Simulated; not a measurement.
Results of a calculation; reference values are marked as such.
All-electron atom: Pd I in [Kr] 4d10. Code: a radial shooting solver on a logarithmic mesh with Libxc functionals. Model: scalar-relativistic Kohn-Sham, PBE, spin-polarised, spherical densities, finite nucleus; Fermi nuclear charge, rms radius 4.5318 fm.

Radial electron density D(r) = 4 pi r^2 rho(r):

r (bohr),D(r) (e/bohr)
0.002278,4.830
0.003063,7.847
0.004118,12.43
0.005537,19.06
0.007444,27.93
0.01001,38.58
0.01346,49.27
0.01795,56.81
0.02413,58.55
0.03244,54.30
0.04361,50.30
0.05864,55.44
0.07884,68.68
0.106,73.42
0.1425,59.97
0.1916,48.82
0.2555,55.87
0.3436,55.50
0.4619,32.18
0.621,16.15
0.8349,17.00
1.123,15.06
1.509,8.201
2.029,3.364
2.728,1.197
3.639,0.3638
4.892,0.07870
6.577,0.01075
8.843,0.0007583

D(r) has 4 maxima, at r = 0.0225, 0.0986, 0.297, 0.904 bohr, and minima at 0.0443, 0.193, 0.678 bohr, inside which lie 2.01, 11.11, 29.04 electrons.

Timing: the calculation behind this took 0.24 s on one thread (processor not recorded).
